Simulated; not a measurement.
Program: an electronic-structure code. Geometries: PBE0-D4/def2-TZVP. ΔE: electronic, gas phase. CBS: MP2 limit from def2 TZ/QZ plus the TZ coupled-cluster correction, frozen cores. DFT in def2-TZVPP. For Ge outer-core shells are correlated without core-valence functions, which leaves a few kJ/mol of doubt a bond. Scalar relativity is left out up to krypton. Each species was taken in one conformer, which may not be the lowest.

Reaction (redistribution): `CB[SiH2]C` + `BS[CH2][GeH3]` → `BS[SiH2]BC` + `C[CH2][GeH3]`

```tsv
species	ωB97X-V energy (Eh)
`CB[SiH2]C`	-395.92739
`BS[CH2][GeH3]`	-2542.13193
`BS[SiH2]BC`	-780.24117
`C[CH2][GeH3]`	-2157.83892
```

Question: Work out ΔE.

Answer: ΔE = (-780.24117) + (-2157.83892) − (-395.92739) − (-2542.13193) = -0.02077 Eh = -54.5 kJ/mol. CCSD(T)/CBS gives -56.9 kJ/mol.

Largest T1 diagnostic among the species: 0.014.

Wall-clock times of runs on species here: CCSD(T)/def2-TZVPP single point (4 runs), 76 s to 5.5 min each. They ran on 4 threads of Arm Neoverse N1 or Arm Neoverse V2. Shared hosts; development build.
